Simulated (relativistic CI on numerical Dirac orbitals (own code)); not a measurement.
**Sensitivity of the levels of Pa49+ to α and to the nuclear radius**

Method of calculation: Dirac-Coulomb-Breit CI, orbitals from a KLI potential per configuration, derivatives by finite differences, unscaled Slater integrals, QED left out (own radial code, finite nucleus).

Configurations in the expansion (outside the closed core [Ar] 3d10): 4s2 4p6 4d6, 4s2 4p6 4d5 4f, 4s2 4p4 4d8, 4s 4p6 4d7, 4p6 4d8, 4s2 4p6 4d5 5s, 4s2 4p6 4d4 5s2, 4s 4p6 4d6 5s. Levels of other configurations are missing.

With x = (α/α₀)² − 1 an excitation energy changes as ω = ω₀ + qx; K = 2q/ω₀ is the relative enhancement. Terms are leading LS components, so labels can repeat. The field-shift factor is F = δν/δ⟨r²⟩ for the transition from the lowest level.

Lowest level 4s2 4p6 4d6 3F_4.

```csv
Level,ω₀ (cm⁻¹),q (cm⁻¹),F (GHz/fm²)
4s2 4p6 4d6 3P_2,30797,3809,-2.06
4s2 4p6 4d6 3P_0,109903,17210,1.79
4s2 4p6 4d6 5D_3,396414,446000,30.6
4s2 4p6 4d6 5D_4,402858,438100,31.1
4s2 4p6 4d6 5D_1,415382,447300,30.4
4s2 4p6 4d6 3G_5,442022,437000,31.5
4s2 4p6 4d6 3H_6,445988,435600,32.4
4s2 4p6 4d6 3F_2,465703,442100,28.4
4s2 4p6 4d6 3D_3,474802,442700,30.9
4s2 4p6 4d6 3P_0,509112,438100,29.9
4s2 4p6 4d6 3P_1,532294,448600,31.1
4s2 4p6 4d6 1G_4,536421,446300,32.7
4s2 4p6 4d6 3D_2,537550,454100,31.9
4s2 4p6 4d6 3F_3,542139,441800,31.5
4s2 4p6 4d6 5D_2,816191,887400,59.9
4s2 4p6 4d6 5D_0,826926,883600,61.9
4s2 4p6 4d6 3H_4,847020,881300,61.4
4s2 4p6 4d6 5D_3,857111,879700,60.7
4s2 4p6 4d6 3H_5,869561,881500,62.7
4s2 4p6 4d6 1I_6,888489,878100,63.8
4s2 4p6 4d6 3F_3,894854,886200,61.8
4s2 4p6 4d6 3D_1,898111,878800,59.9
4s2 4p6 4d6 1G_4,914675,878100,62.1
```

At this charge energies of transitions that change n are usually good to better than 1 %, and those within a shell (Δn = 0) to a few per cent.

**Question.** Which transition from the lowest level has the largest |K|?

**Answer.** 4s2 4p6 4d6 5D_3 at 396414 cm⁻¹, K = 2.25.
